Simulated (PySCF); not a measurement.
A PySCF script (with the pyscf-properties extension) for the NMR shieldings of SMILES C[C@@H]1CCCS[SiH2]S1, C5H12S2Si, on a GFN2-xTB geometry:

```python
import basis_set_exchange as bse
import numpy as np
from pyscf import gto, dft
from pyscf.prop import nmr

atoms = """
C    -2.044648    1.601421   -0.621568
C    -0.772583    0.801478   -0.399159
C    -1.076671   -0.571229    0.192366
C     0.137965   -1.409985    0.588018
C     1.066290   -1.806833   -0.548370
S     2.042006   -0.467636   -1.347840
Si    2.264794    1.037061    0.166196
S     0.333048    1.783120    0.717792
H    -1.810963    2.571392   -1.052675
H    -2.561223    1.760521    0.322124
H    -2.706486    1.066039   -1.299745
H    -0.237139    0.695857   -1.344072
H    -1.667997   -1.122610   -0.544630
H    -1.694212   -0.434097    1.083945
H     0.705215   -0.889745    1.364156
H    -0.229963   -2.340468    1.031313
H     0.506405   -2.258851   -1.367124
H     1.800838   -2.527955   -0.187703
H     2.899694    0.467715    1.345151
H     3.040483    2.055483   -0.510908
"""
names = dict.fromkeys(["C", "S", "Si", "H"], "pcSseg-1")
basis = {el: gto.basis.parse(bse.get_basis(n, elements=[el], fmt="nwchem")) for el, n in names.items()}
mol = gto.M(atom=atoms, basis=basis, charge=0, verbose=0)
mf = dft.RKS(mol, xc="PBE0")
mf.grids.level = 2
mf.grids.alignment = dft.numint.BLKSIZE   # the property module wants whole blocks of grid points
mf.conv_tol = 1e-9
mf.kernel()

calc = nmr.RKS(mf)   # GIAO
C = mf.mo_coeff
Co = C[:, mf.mo_occ > 0]
resp = mf.gen_response(singlet=True, hermi=2)
def vind(x):   # induced exchange potential for any number of trial vectors
    d = np.einsum("pi,xij,qj->xpq", C, 2 * x.reshape(-1, C.shape[1], Co.shape[1]), Co, optimize=True)
    return np.einsum("xpq,pi,qj->xij", resp(d - d.transpose(0, 2, 1)), C, Co, optimize=True).ravel()
mo1, _ = nmr.rhf.solve_mo1(calc, with_cphf=vind)
sigma = calc.kernel(mo1)
for i, s in enumerate(sigma):   # ppm
    w = np.linalg.eigvalsh((s + s.T) / 2)
    print("%2d %-2s iso %8.1f  s11 %8.1f  s22 %8.1f  s33 %8.1f" % (i, mol.atom_pure_symbol(i), w.mean(), *w))
```

Question: Give the expected output.

Answer: 
```
 0 C  iso    160.8  s11    140.8  s22    154.2  s33    187.6
 1 C  iso    137.7  s11    112.8  s22    135.5  s33    164.8
 2 C  iso    142.1  s11    125.8  s22    142.2  s33    158.3
 3 C  iso    154.8  s11    147.0  s22    155.4  s33    161.9
 4 C  iso    153.5  s11    134.0  s22    161.7  s33    164.8
 5 S  iso    645.1  s11    497.3  s22    594.9  s33    843.1
 6 Si iso    367.7  s11    306.8  s22    376.7  s33    419.6
 7 S  iso    643.0  s11    534.9  s22    572.4  s33    821.8
 8 H  iso     30.0  s11     24.8  s22     27.9  s33     37.2
 9 H  iso     30.4  s11     26.4  s22     28.4  s33     36.5
10 H  iso     30.3  s11     25.3  s22     27.6  s33     38.0
11 H  iso     27.5  s11     22.4  s22     28.3  s33     31.7
12 H  iso     30.0  s11     25.2  s22     28.9  s33     35.9
13 H  iso     30.3  s11     25.2  s22     29.6  s33     36.2
14 H  iso     29.6  s11     26.7  s22     29.5  s33     32.7
15 H  iso     29.8  s11     23.8  s22     28.0  s33     37.5
16 H  iso     29.3  s11     24.0  s22     27.4  s33     36.4
17 H  iso     28.6  s11     21.3  s22     27.8  s33     36.6
18 H  iso     26.0  s11     21.8  s22     23.5  s33     32.6
19 H  iso     26.4  s11     21.6  s22     24.1  s33     33.5
```

These numbers come from an equivalent density-fitted implementation of the same equations, which agrees with the script to about 0.01 ppm for H and up to a few tenths of a ppm for heavy atoms, so last digits may differ.

Question: Turn these shieldings into chemical shifts. Scale: TMS for ¹³C (σref 186.93), ²⁹Si (σref 349.16), ¹H (σref 31.72); ³³S (σref 503.73) against CS2 (reference shieldings calculated alike).

Answer: Averaging equivalent atoms: C 1: 49.2; C 2: 44.8; C 4: 33.4; C 3: 32.2; C 0: 26.1; S 7: -139; S 5: -141; Si 6: -18.6; H 18: 5.76; H 19: 5.31; H 11: 4.24; H 17: 3.16; H 16: 2.45; H 14: 2.10; H 15: 1.95; H 12: 1.71; H 8/9/10: 1.49; H 13: 1.40 ppm. 

Size and cost of the density-fitted run: 217 basis functions, 82 s wall time on 1 thread of an Arm Neoverse N1, shared host; peak memory 0.9 GiB.
